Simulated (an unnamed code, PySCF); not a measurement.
This unnamed-code input computes a PBE0/def2-TZVPD energy of SeCl2 in its triplet state (the ground state is a closed-shell singlet):

Unnamed-code input:
```yaml
crystal:
  periodic: [false, false, false]
  atoms:
    - {symbol: Se, position_ang: [-0.00864249, -0.00762434, 0.27906957]}
    - {symbol: Cl, position_ang: [1.43397138, 1.69849167, -0.18873320]}
    - {symbol: Cl, position_ang: [-1.41668640, -1.68324300, -0.36940595]}
basis:
  gaussian:
    orbitals: def2-TZVPD
hamiltonian:
  xc: {name: PBE0}
magnetization: {spin_polarized: true, initial_magnetization: 2}
output: {forces: true}
```

Question: Write the same calculation for PySCF and say what it gives.

Answer: 
```python
from pyscf import gto, scf, dft

mol = gto.M(
    atom='''
    Se   -0.00864249   -0.00762434    0.27906957
    Cl    1.43397138    1.69849167   -0.18873320
    Cl   -1.41668640   -1.68324300   -0.36940595
    ''',
    basis='def2-tzvpd',
    charge=0,
    spin=2,
    verbose=4,
)

mf = dft.UKS(mol, xc='pbe0').density_fit(auxbasis='def2-universal-jkfit')
mf.grids.level = 3
mf.conv_tol = 1e-9
mf.max_cycle = 100
mf.max_memory = 1500
mf.kernel()
if not mf.converged:
    mf = mf.newton()
    mf.kernel(mf.make_rdm1())
for _ in range(2):
    mo, _, stable, _ = mf.stability(return_status=True)
    if stable:
        break
    mf.kernel(mf.make_rdm1(mo, mf.mo_occ))
mf.analyze()
```
It gives -3321.36835 Eh, and the unnamed code -3321.36830 Eh, a difference of 0.04 mEh, from the treatment of integrals and grids.
